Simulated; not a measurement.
A set of 12 reactions (group exchange), with CCSD(T)/CBS values in kJ/mol:

```
                                                                                   reaction      ΔE
                    `BC(=C)[SiH2][SiH3]` + `C1C[SiH2]1` → `BC1C[SiH2]1` + `C=C[SiH2][SiH3]`   -41.7
                             `OC(=S)[TeH]` + `N[SiH2][AlH2]` → `N[SiH2][AlH][TeH]` + `OC=S`  -157.5
            `[SiH3]O[Si]1(Cl)CO1` + `[SiH3][GaH2]` → `[SiH3][SiH2][GaH2]` + `O[Si]1(Cl)CO1`    90.6
                                     `C#[C][ZnH]` + `B[SiH2]C` → `C[SiH2][BH][ZnH]` + `C#C`    60.8
                                      `OC(=S)[TeH]` + `C[SiH2]F` → `F[SiH2]C[TeH]` + `OC=S`     5.5
              `[BH2][AlH][O][SiH2]C` + `F[SiH2]Cl` → `C[SiH2][SiH](F)Cl` + `[BH2][AlH][OH]`   119.0
                                        `C[Si](S)(Cl)Cl` + `C#N` → `C[Si](Cl)(Cl)C#N` + H₂S    27.8
`[CH3][Ge]([CH3])([Cl])[SeH]` + `O[SiH](O)O` → `O[Si](O)(O)[SeH]` + `[CH3][GeH]([CH3])[Cl]`     5.4
                     `C[O][GeH]([SH])[Cl]` + `CSC(C)N` → `C[O][GeH]([NH2])[Cl]` + `CSC(C)S`    26.8
                                         `[F][GaH][SeH]` + `CSC` → `CSC[SeH]` + `[F][GaH2]`   152.3
                             `[CH3][GaH][SH]` + `C=NC(=N)O` → `[OH][GaH][SH]` + `C=NC(C)=N`   -59.3
  `[CH3][Ge]([CH3])([Cl])[SeH]` + `[OH][GaH2]` → `[OH][GaH][SeH]` + `[CH3][GeH]([CH3])[Cl]`   -41.2
```

Calculated with an electronic-structure code (gas phase, PBE0-D4/def2-TZVP geometries, no zero-point term in ΔE). CCSD(T)/CBS is the MP2 limit (def2-TZVPP, def2-QZVPP) plus CCSD(T) − MP2 in def2-TZVPP, frozen cores. This one scheme is used for every species. DFT in def2-TZVPP. B3LYP here is the variant with VWN-RPA as its local correlation; programs differ in this. Elements past krypton have def2 core potentials. For Ga, Ge, Se, Te outer-core shells are correlated without core-valence functions, which leaves a few kJ/mol of doubt a bond. Scalar relativity is left out up to krypton. Each species was taken in one conformer, which may not be the lowest.

Q: Give the mean, mean absolute and largest difference (level minus CCSD(T)/CBS, kJ/mol) for: PBE-D4, PBE0-D4, ωB97X-V, ωB97M-V, B2PLYP, r2SCAN, PBE0, B3LYP, HF/def2-TZVPP, MP2/def2-TZVPP, CCSD(T)/def2-TZVPP, MP2/def2-QZVPP, SCS-MP2/def2-QZVPP, CCSD/CBS(def2). (Best estimate.)

A: the program gave:
```json
{"level": "PBE-D4", "mean": "-2.6", "mean absolute": "10.6", "largest": "-29.2"}
{"level": "PBE0-D4", "mean": "-1.5", "mean absolute": "6.8", "largest": "-18.4"}
{"level": "ωB97X-V", "mean": "0.8", "mean absolute": "2.9", "largest": "5.3"}
{"level": "ωB97M-V", "mean": "1.0", "mean absolute": "2.5", "largest": "6.9"}
{"level": "B2PLYP", "mean": "2.5", "mean absolute": "3.5", "largest": "7.4"}
{"level": "r2SCAN", "mean": "1.3", "mean absolute": "5.2", "largest": "13.4"}
{"level": "PBE0", "mean": "-1.6", "mean absolute": "7.0", "largest": "-18.5"}
{"level": "B3LYP", "mean": "2.2", "mean absolute": "3.9", "largest": "8.4"}
{"level": "HF/def2-TZVPP", "mean": "6.6", "mean absolute": "14.9", "largest": "31.6"}
{"level": "MP2/def2-TZVPP", "mean": "2.3", "mean absolute": "4.6", "largest": "12.8"}
{"level": "CCSD(T)/def2-TZVPP", "mean": "0.4", "mean absolute": "2.0", "largest": "6.8"}
{"level": "MP2/def2-QZVPP", "mean": "2.2", "mean absolute": "4.4", "largest": "8.7"}
{"level": "SCS-MP2/def2-QZVPP", "mean": "2.6", "mean absolute": "5.7", "largest": "12.6"}
{"level": "CCSD/CBS(def2)", "mean": "0.3", "mean absolute": "2.3", "largest": "4.5"}
```

The largest T1 diagnostic in the set is 0.018, for `OC=S` (customary mark 0.02).

CCSD(T)/CBS is a level of theory with its own doubt, and the functionals carry their triple-zeta basis error, so these figures describe this set and don't rank the functionals.

Wall times of runs on species here (3 to 14 atoms): PBE-D4/def2-TZVPP single point (44 runs), 0.2 to 14 s each on 2 to 4 threads; B97M-V/def2-TZVPP single point (31 runs), 0.55 to 34 s each on 2 to 4 threads; CCSD(T)/def2-QZVPP single point (8 runs), 3.6 to 38 s each on 2 threads, plus one NVIDIA H100 GPU for 4 of the runs; wB97M-V/def2-TZVPP single point (44 runs), 0.7 to 59 s each on 2 to 4 threads; PBE0-D4/def2-TZVP relaxation (44 runs), 0.6 s to 1.9 min each on 2 to 4 threads, plus one NVIDIA H100 GPU for 4 of the runs; PBE0-D4/def2-TZVP vibrational analysis (29 runs), 2.9 s to 3.2 min each on 2 to 4 threads, plus one NVIDIA H100 GPU for one of the runs. They ran on various AMD EPYC, Arm Neoverse and Intel Xeon processors (where recorded). Some hosts and some GPUs were shared with other jobs. The program was a development build.
